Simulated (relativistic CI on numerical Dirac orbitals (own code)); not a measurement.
## Line list: Forbidden lines, Lr64+

Method of calculation: Dirac-Coulomb-Breit CI, separate exchange-only KLI orbitals for each configuration, QED by a radiative potential, unscaled Slater integrals (own radial code, finite nucleus).

Configurations in the expansion (outside the closed core [Ar] 3d10): 4s2 4p6 4d3, 4s2 4p6 4d2 4f, 4s2 4p5 4d4, 4s 4p6 4d4, 4s 4p6 4d3 4f, 4s2 4p6 4d 4f 5s, 4s2 4p6 4d2 5s, 4s2 4p6 4d2 5p, 4s2 4p6 4d2 5d, 4s2 4p5 4d3 5s, 4s2 4p6 4d 4f2, 4s2 4p6 4f3, 4s 4p6 4d 4f3, 4s2 4p6 4f2 5s, 4s2 4p6 4f2 5p, 4s2 4p6 4d 5s2, 4s2 4p6 4f 5s2, 4s 4p6 4d 4f 5s2, 4s2 4p6 5s2 5p. Double excitations out of closed p, d and f shells are left out; levels of such configurations are missing from the list, as are those of other unlisted configurations, and high levels can miss mixing partners. These lack a partner that the ground configuration has and come out too high: 4s2 4p6 4d2 5d, 4s2 4p5 4d3 5s.

| λ vac (Å) | Lower | Upper | Type | A (s⁻¹) | E lower (eV) | E upper (eV) |
| --- | --- | --- | --- | --- | --- | --- |
| 101.15 | 4s2 4p6 4d3 4F_7/2 [8] | 4s2 4p6 4d3 2D_5/2 [20] | M1 | 3.20e+06 | 204.103 | 326.680 |
| 106.34 | 4s2 4p6 4d3 4P_3/2 [10] | 4s2 4p6 4d3 2D_5/2 [20] | M1 | 6.42e+06 | 210.082 | 326.680 |
| 108.38 | 4s2 4p6 4d3 4P_5/2 [12] | 4s2 4p6 4d3 2D_5/2 [20] | M1 | 5.46e+06 | 212.283 | 326.680 |
| 109.75 | 4s2 4p6 4d3 4F_5/2 [2] | 4s2 4p6 4d3 4P_5/2 [12] | M1 | 1.20e+06 | 99.312 | 212.283 |
| 109.90 | 4s2 4p6 4d3 2H_9/2 [4] | 4s2 4p6 4d3 2F_7/2 [14] | M1 | 1.63e+06 | 106.243 | 219.054 |
| 109.94 | 4s2 4p6 4d3 2G_7/2 [6] | 4s2 4p6 4d3 2F_5/2 [15] | M1 | 2.86e+06 | 106.505 | 219.276 |
| 110.16 | 4s2 4p6 4d3 2G_7/2 [6] | 4s2 4p6 4d3 2F_7/2 [14] | M1 | 2.15e+06 | 106.505 | 219.054 |
| 111.93 | 4s2 4p6 4d3 4F_5/2 [2] | 4s2 4p6 4d3 4P_3/2 [10] | M1 | 4.91e+06 | 99.312 | 210.082 |
| 112.30 | 4s2 4p6 4d3 4P_3/2 [10] | 4s2 4p6 4d3 2P_3/2 [19] | M1 | 7.40e+06 | 210.082 | 320.486 |
| 112.66 | 4s2 4p6 4d3 2D_5/2 [7] | 4s2 4p6 4d3 2D_3/2 [16] | M1 | 6.05e+06 | 122.011 | 232.059 |
| 113.11 | 4s2 4p6 4d3 4P_3/2 [3] | 4s2 4p6 4d3 4P_5/2 [12] | M1 | 6.91e+06 | 102.668 | 212.283 |
| 113.21 | 4s2 4p6 4d2 4f 4I°_13/2 [108] | 4s2 4p6 4d2 4f 4I°_15/2 [188] | M1 | 7.12e+06 | 552.803 | 662.320 |
| 114.36 | 4s2 4p6 4d3 4F_7/2 [8] | 4s2 4p6 4d3 2G_9/2 [18] | M1 | 1.10e+07 | 204.103 | 312.522 |
| 114.44 | 4s2 4p6 4d3 2P_1/2 [11] | 4s2 4p6 4d3 2P_3/2 [19] | M1 | 5.05e+06 | 212.144 | 320.486 |
| 114.59 | 4s2 4p6 4d3 4P_5/2 [12] | 4s2 4p6 4d3 2P_3/2 [19] | M1 | 6.54e+06 | 212.283 | 320.486 |
| 114.97 | 4s2 4p6 4d3 2H_9/2 [4] | 4s2 4p6 4d3 2H_11/2 [13] | M1 | 3.98e+06 | 106.243 | 214.082 |
| 115.08 | 4s2 4p5 4d4 4I°_13/2 [54] | 4s2 4p5 4d4 4I°_15/2 [140] | M1 | 4.05e+06 | 478.637 | 586.374 |
| 115.43 | 4s2 4p6 4d3 4P_3/2 [3] | 4s2 4p6 4d3 4P_3/2 [10] | M1 | 1.17e+07 | 102.668 | 210.082 |
| 115.44 | 4s2 4p6 4d3 2F_5/2 [15] | 4s2 4p6 4d3 2D_5/2 [20] | M1 | 3.47e+06 | 219.276 | 326.680 |
| 117.12 | 4s2 4p6 4d3 4P_1/2 [5] | 4s2 4p6 4d3 2P_1/2 [11] | M1 | 1.23e+07 | 106.279 | 212.144 |
| 118.31 | 4s2 4p5 4d4 2K°_15/2 [57] | 4s2 4p5 4d4 4I°_15/2 [140] | M1 | 4.31e+06 | 481.578 | 586.374 |
| 118.32 | 4s2 4p6 4d3 4F_5/2 [2] | 4s2 4p6 4d3 4F_7/2 [8] | M1 | 1.44e+07 | 99.312 | 204.103 |
| 118.42 | 4s2 4p6 4d3 4F_9/2 [9] | 4s2 4p6 4d3 2G_9/2 [18] | M1 | 7.91e+06 | 207.825 | 312.522 |
| 120.76 | 4s2 4p6 4d3 2D_3/2 [1] | 4s2 4p6 4d3 4P_3/2 [3] | M1 | 8.36e+06 | 0.000 | 102.668 |
| 122.05 | 4s2 4p6 4d3 2H_9/2 [4] | 4s2 4p6 4d3 4F_9/2 [9] | M1 | 6.79e+06 | 106.243 | 207.825 |
| 122.37 | 4s2 4p6 4d3 2G_7/2 [6] | 4s2 4p6 4d3 4F_9/2 [9] | M1 | 3.84e+06 | 106.505 | 207.825 |
| 124.84 | 4s2 4p6 4d3 2D_3/2 [1] | 4s2 4p6 4d3 4F_5/2 [2] | M1 | 1.08e+07 | 0.000 | 99.312 |
| 127.04 | 4s2 4p6 4d3 2G_7/2 [6] | 4s2 4p6 4d3 4F_7/2 [8] | M1 | 3.47e+06 | 106.505 | 204.103 |
| 127.47 | 4s2 4p6 4d3 2D_5/2 [7] | 4s2 4p6 4d3 2F_5/2 [15] | M1 | 3.52e+06 | 122.011 | 219.276 |
| 137.34 | 4s2 4p6 4d3 2D_5/2 [7] | 4s2 4p6 4d3 4P_5/2 [12] | M1 | 2.83e+06 | 122.011 | 212.283 |

Terms are leading LS components. Brackets give the number of a level in order of energy, since labels repeat. The list gives strong lines, with weight on those to low levels, among the lowest 200 of 2172 levels, so that lines to higher ones, which can be the strongest, are missing. Levels whose partners in the same complex of configurations lie outside the list can be far off, and so can their lines. Rates are taken at the computed energies, electric ones in the length gauge.

At this charge energies of transitions that change n are usually good to better than 1 %, and those within a shell (Δn = 0) to a few per cent.

LS names give the leading component of a level, which can be under half, so a name can repeat, a term be missing and a line seem to break the LS rules.

Run time: the run behind this needed 2.7 s of wall time on one thread of Arm Neoverse N1. The host was shared with other jobs.
